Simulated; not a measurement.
`CBOC(C)=O` + `[F][Zn][CH2]S` → `C[CH](S)[Zn][F]` + `CBOC=O`  (formal exchange of groups at a C–C bond)

Calculated with an electronic-structure code (gas phase, PBE0-D4/def2-TZVP geometries, no zero-point term in ΔE). CCSD(T)/CBS is the MP2 limit (def2-TZVPP, def2-QZVPP) plus CCSD(T) − MP2 in def2-TZVPP, frozen cores. DFT in def2-TZVPP. B3LYP here is the variant with VWN-RPA as its local correlation; programs differ in this. Scalar relativity is left out up to krypton. One conformer a species, not always the lowest.

```tsv
level	ΔE (kcal/mol)
ωB97X-V	10.0
B2PLYP	9.4
PBE	9.3
B3LYP	10.1
MP2/def2-TZVPP	8.3
SCS-MP2/def2-TZVPP	8.4
CCSD(T)/def2-TZVPP	8.9
SCS-MP2/def2-QZVPP	8.6
```

Problem. What does CCSD(T)/CBS give? (Best estimate.)

Solution. Computed: +9.0 kcal/mol. The listed levels differ from it by 1.0, 0.4, 0.3, 1.1, -0.7, -0.6, -0.1, -0.4 kcal/mol.

Largest T1 diagnostic among the species: 0.016.

In def2-TZVPP, CCSD(T) changes the Hartree–Fock value by −2.7 kcal/mol (the triples alone add −0.5 kcal/mol) and MP2 changes it by −3.4 kcal/mol. From PBE to PBE0 (25 % exact exchange), in def2-TZVPP and without D4, ΔE moves by +0.8 kcal/mol.

CCSD(T)/CBS has its own doubt, a few kJ/mol, so smaller differences from it don't rank the levels.

Wall times of runs on species here (7 to 13 atoms): PBE0-D4/def2-TZVPP single point (4 runs), 1.7 to 12 s each; CCSD(T)/def2-TZVPP single point (2 runs), 94 s to 2.8 min each. They ran on 2 to 4 threads of various AMD EPYC and Intel Xeon processors (where recorded). Some hosts were shared with other jobs. The program was a development build.
